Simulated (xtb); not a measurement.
CH$_{3}$O$_{3}$Re, triplet, geometry from GFN2-xTB (such geometries of metal compounds can be far from the true shape) (the triplet is an excited state: methyltrioxorhenium, with d⁰ Re(VII), has a closed-shell singlet ground state).

xtb was given this input:
```
$ xtb mol.xyz --gfn 2 --uhf 2 --json

# file mol.xyz
8

Re     0.03195556    -0.12053854    -0.12344557
O      1.45767432     0.66095690    -0.56814494
O      0.67911733    -0.77031636     1.40556728
O     -1.41120364    -0.68482651    -0.69523628
C     -0.86361665     1.61668092     0.84836389
H     -0.07912932     2.16611947     1.36614474
H     -1.60794345     1.27507451     1.56674822
H     -1.33259851     2.25259882     0.09785253
```

Problem. Give the dipole moment at the level GFN2-xTB in xtb 6.7.1.

Solution. 2.43 D

Problem. Give the partial charges in atom order at the level GFN2-xTB.

Solution. Re1 0.67, O2 -0.30, O3 -0.27, O4 -0.33, C5 -0.13, H6 0.12, H7 0.12, H8 0.12

Problem. Give the total energy at the level GFN2-xTB.

Solution. -18.9701 Eh
